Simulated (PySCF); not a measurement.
Zero-point energy (kcal/mol) of eight silicon and germanium compounds: PBE-D3(BJ) beside ωB97X-D3(BJ), computed with PySCF for isolated molecules in the bases named; differences from unrounded values. The eight are the first of their class met in an unordered collection, after screening for sound electronic states; none was chosen by its value. Each level has its own optimised geometry.

```
molecule                                                       basis  ωB97X-D3(BJ)  PBE-D3(BJ)  difference
----------------------------------------------------------  --------  ------------  ----------  ----------
C2H12N2Si2, SMILES CN([SiH3])[Si@@H](C)N                    def2-SVP         89.67       86.04       -3.63
ethyl(silyl)silane (C2H10Si2), SMILES CC[SiH2][SiH3]        def2-SVP         67.87       65.08       -2.79
Si(F)(Br)(NH2)2 (BrFH₄N₂Si), SMILES N[Si](N)(F)Br           def2-SVP         36.16       34.91       -1.25
Si(Cl)2(GeH3)(OH) (Cl₂GeH₄OSi), SMILES [GeH3][Si](O)(Cl)Cl  def2-SVP         26.64       25.28       -1.36
Cl₂GeH₄Si, SMILES Cl[SiH](Cl)[GeH3]                         def2-SVP         23.03       21.75       -1.28
GeH7NOSi, SMILES [OH][GeH2][NH][SiH3]                       def2-SVP         45.17       43.05       -2.12
C4H9FSi, SMILES C/C=C(\F)[SiH2]C                            def2-SVP         73.83       70.89       -2.95
C4H9NSi, SMILES CN=C1C[SiH2]C1                              def2-SVP         75.82       72.58       -3.24
```

PBE-D3(BJ) lies below ωB97X-D3(BJ) in 8 and above it in 0 of the eight; the mean signed difference is -2.33 and the largest -3.63 kcal/mol.
